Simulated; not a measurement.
Two isomers of CH8FNSi2: A = `NC(F)([SiH3])[SiH3]`, B = `C[SiH2]N[SiH2]F`.

Calculated with an electronic-structure code (gas phase, PBE0-D4/def2-TZVP geometries, no zero-point term in ΔE). CCSD(T)/CBS is the MP2 limit (def2-TZVPP, def2-QZVPP) plus CCSD(T) − MP2 in def2-TZVPP, frozen cores. DFT in def2-TZVPP. Each species was taken in one conformer, which may not be the lowest.

A:

Z-matrix (Å, degrees):
```
C
F 1 1.447
Si 1 1.905 2 105.3
N 1 1.404 2 112.1 3 -119.7
Si 1 1.905 2 105.3 3 120.5
H 3 1.485 1 109.7 2 169.1
H 3 1.483 1 109.8 2 48.4
H 3 1.488 1 107.6 2 -71.6
H 4 1.012 1 114.6 2 64.5
H 4 1.012 1 114.6 2 -64.5
H 5 1.485 1 109.7 2 -169.1
H 5 1.488 1 107.6 2 71.6
H 5 1.483 1 109.8 2 -48.3
```

B:

```xyz
13

C     0.808   -0.924   -1.753
Si    0.799    0.492   -0.541
N    -0.719    0.663    0.288
Si   -1.089    0.255    1.900
F    -1.484   -1.290    2.068
H     0.605   -1.870   -1.245
H     0.050   -0.784   -2.527
H     1.780   -1.000   -2.247
H     1.108    1.755   -1.268
H     1.813    0.276    0.524
H    -1.508    0.929   -0.286
H    -2.272    1.028    2.344
H     0.107    0.469    2.743
```

Which is lower in electronic energy at CCSD(T)/CBS, and by how much? (Estimate.)

Computed: B, by 103.6 kcal/mol.

Give E(B) − E(A) in kcal/mol with CCSD/def2-TZVPP, r2SCAN-D4, HF/def2-TZVPP, MP2/def2-TZVPP, PBE-D4, CCSD(T)/def2-TZVPP, PBE0-D4. (Best estimate.)

The program gave: CCSD/def2-TZVPP -103.7, r2SCAN-D4 -99.9, HF/def2-TZVPP -108.5, MP2/def2-TZVPP -106.6, PBE-D4 -92.3, CCSD(T)/def2-TZVPP -102.2, PBE0-D4 -97.3. None reverses the order clearly.

Largest T1 diagnostic: 0.013.

In def2-TZVPP, CCSD(T) changes the Hartree–Fock value by +6.4 kcal/mol (the triples alone add +1.6 kcal/mol) and MP2 changes it by +1.9 kcal/mol. The D4 term adds +1.1 kcal/mol with B3LYP and +0.5 kcal/mol with PBE0; it sums over pairs of atoms, weighted by their polarisabilities, and B3LYP, whose exchange is more repulsive, gets the larger term.

B3LYP here is the variant with VWN-RPA as its local correlation; programs differ in this.

Wall times of runs on species here (13 atoms): PBE-D4/def2-TZVPP single point (2 runs), 1.9 to 3.3 s each; PBE0-D4/def2-TZVPP single point (2 runs), 2.4 to 3.9 s each; r2SCAN-D4/def2-TZVPP single point (2 runs), 2.9 to 6.5 s each; MP2/def2-QZVPP single point (2 runs), 23 to 31 s each; PBE0-D4/def2-TZVP relaxation (2 runs), 21 to 47 s each; CCSD(T)/def2-TZVPP single point (2 runs), 1.9 to 4.8 min each. They ran on 4 threads of Arm Neoverse V1 or Intel Xeon Platinum 8559C. The hosts were shared, and the program was a development build.
